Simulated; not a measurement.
One geometry of WCp2(SH)2 (C₁₀H₁₂S₂W), several levels of theory.

```yaml
crystal:
  periodic: [false, false, false]
  atoms:
    - {symbol: W, position_ang: [0.249245, -0.003255, -0.024670]}
    - {symbol: C, position_ang: [-1.567423, -0.025705, 1.340439]}
    - {symbol: C, position_ang: [-0.777785, 1.119212, 1.730434]}
    - {symbol: C, position_ang: [0.415061, 0.600771, 2.342790]}
    - {symbol: C, position_ang: [0.385182, -0.811942, 2.286869]}
    - {symbol: C, position_ang: [-0.823799, -1.229449, 1.636688]}
    - {symbol: H, position_ang: [-2.587958, 0.009342, 0.945274]}
    - {symbol: H, position_ang: [-1.068575, 2.174663, 1.680091]}
    - {symbol: H, position_ang: [1.253063, 1.202984, 2.707660]}
    - {symbol: H, position_ang: [1.196898, -1.476273, 2.599795]}
    - {symbol: H, position_ang: [-1.156883, -2.263138, 1.489172]}
    - {symbol: C, position_ang: [-1.565411, -0.539451, -1.492465]}
    - {symbol: C, position_ang: [-0.362541, -1.130274, -1.971890]}
    - {symbol: C, position_ang: [0.531649, -0.044927, -2.308871]}
    - {symbol: C, position_ang: [-0.149072, 1.195338, -2.058274]}
    - {symbol: C, position_ang: [-1.430877, 0.890623, -1.540362]}
    - {symbol: H, position_ang: [-2.441268, -1.090506, -1.130569]}
    - {symbol: H, position_ang: [-0.156967, -2.199337, -2.089043]}
    - {symbol: H, position_ang: [1.550558, -0.150059, -2.692304]}
    - {symbol: H, position_ang: [0.274604, 2.196519, -2.188132]}
    - {symbol: H, position_ang: [-2.169702, 1.623452, -1.192555]}
    - {symbol: S, position_ang: [2.037732, 1.654602, 0.024813]}
    - {symbol: H, position_ang: [3.168846, 0.868277, 0.016913]}
    - {symbol: S, position_ang: [2.025112, -1.667449, -0.092006]}
    - {symbol: H, position_ang: [3.170323, -0.904041, -0.019785]}
basis:
  gaussian: {orbitals: def2-TZVP, initial_orbitals: start.molden}
hamiltonian: {xc: pbe, dispersion: d4}
scf: {omitted_lower_state_checks: [starts]}
output: {orbitals: {seedname: orbitals}}
```

The file start.molden holds the orbitals of an earlier run on this structure, at another level or in another basis.

```sh
$ dft run in.yaml --threads 4 --pin off --events-out ev --progress --plain --max-ram 6963MiB
```

Shortened log:

```
Functional definition: PBE
3174 factors; their error is unknown
mean field evaluation 1: about -34046.8651 eV, gradient 1.7e1 eV
mean field evaluation 2: about -34047.1571 eV, gradient 3.6e-1 eV
mean field evaluation 4: about -34047.0343 eV, gradient 4.2e-3 eV
mean field -34047.03424426 eV, -1251.2054305679 hartree, gradient 1.2e-5 eV, S^2 0.000000; 0 other end points of the search recorded, 0 dependent functions left out
reference -34047.03430003 eV, -1251.2054326175 hartree; 59, 59 occupied and 437, 437 virtual orbitals, 3174 factors
Total energy: -34048.18304440 eV, -1251.2476481943 hartree
Checks for a lower state left out: starts
```

Run time 17 s (4 threads of Intel Xeon Platinum 8259CL on a shared host), peak host memory 1.7 GiB.

As the first input, with `gaussian: {orbitals: def2-SVP, initial_orbitals: start.molden}`, `hamiltonian: {xc: pbe0, dispersion: d4}` (abridged; 13 s):

```
Functional definition: PBE0
mean field -34029.60205865 eV, -1250.5648095627 hartree, gradient 2.3e-5 eV, S^2 0.000000
Total energy: -34030.60170025 eV, -1250.6015457138 hartree
Checks for a lower state left out: starts
```

As the first input, with `gaussian: {orbitals: def2-SVP, initial_orbitals: start.molden}` (abridged; 7 s):

```
Functional definition: PBE
mean field -34027.97280399 eV, -1250.5049355582 hartree, gradient 1.3e-5 eV, S^2 0.000000
Total energy: -34029.12161768 eV, -1250.5471536827 hartree
Checks for a lower state left out: starts
```

The first input with `hamiltonian: {xc: {name: BLYP}, dispersion: d4}` (abridged; 15 s):

```
Functional definition: BLYP
mean field -34062.37634192 eV, -1251.7692422577 hartree, gradient 1.1e-5 eV, S^2 0.000000
Total energy: -34064.78685164 eV, -1251.8578268558 hartree
Checks for a lower state left out: starts
```

The first input with `gaussian: {orbitals: def2-SVP, initial_orbitals: start.molden}`, `correlation: {method: mp2}` and without the key `hamiltonian` (abridged; 15 s):

```
Functional definition: HF
mean field -33921.10069755 eV, -1246.5774580871 hartree, gradient 3.0e-6 eV, S^2 0.000000
20 core orbitals not correlated: weight in the atoms' cores, before any rotation towards them, 1.000 or more for the frozen orbitals, at most 0.000 for the correlated occupied ones
second order -55.40357556 eV of doubles, -0.00000000 eV of singles
Total energy: -33976.50427312 eV, -1248.6135019352 hartree
Checks for a lower state left out: starts
```

Geometry: PBE-D4/def2-SVP.

In the def2 sets W takes a core potential; there is no spin–orbit coupling. Correlated methods freeze 20 core orbitals; core or outer-core shells of W are correlated, in sets that lack core-valence functions.
